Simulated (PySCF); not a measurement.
Problem. Write Cartesian coordinates for `O=C(C1=NNC=N1)C(F)(F)F` as optimised with GFN2-xTB.

Solution. 
```xyz
13
C4H2F3N3O angstrom
O     -1.231   -1.511    1.577
C     -1.004   -0.674    0.751
C      0.302   -0.300    0.223
N      0.482    0.663   -0.718
C      1.770    0.682   -0.906
N      2.359   -0.239   -0.107
N      1.441   -0.861    0.608
C     -2.163    0.156    0.116
F     -2.226   -0.015   -1.210
F     -2.019    1.466    0.351
F     -3.344   -0.207    0.617
H      2.294    1.322   -1.585
H      3.334   -0.481   -0.005
```

Orientation and origin are arbitrary. Atoms count from 1 in this order. The 5-membered ring C3–N4–C5–N6–N7 has internal angles of 103.9° to 112.8°; it is planar, 0.00 Å rms from its mean plane, widest ring torsion 0°. The 4 C–N bonds span 1.301 Å (N4–C5, aromatic) to 1.359 Å (C3–N4, aromatic), a spread of 0.058 Å. N6 (pyrrole-type nitrogen) is planar (angles 130.0°, 120.3° and 109.7°, sum 360.0°, 0.00 Å off the plane of its three neighbours). Of the pairs four or more bonds apart, N4···F9 is among the closest relative to their van der Waals radii: 2.83 Å, 94 % of the sum of Bondi's values.

Bonds between heavy atoms (Å): O1=C2 1.198, C2–C3 1.458, C3–N4 1.359, N4–C5 1.301, C5–N6 1.355, N6–N7 1.319, C2–C8 1.560, C8–F9 1.338, C8–F10 1.338, C8–F11 1.334, C3–N7 1.326.

Computed geometry: GFN2-xTB, gas phase.

Point group: Cs (tolerance 0.08 Å). Not checked by GFN2-xTB frequencies. One conformer, not necessarily the lowest (O1–C2–C3–N4 180°).

Cost: the PBE0/pcSseg-1 NMR shielding run behind this (13 atoms in its input) needed 37 s of wall time on one thread of Intel Xeon Platinum 8488C, with a peak memory of 0.84 GiB. The host was shared with other jobs.
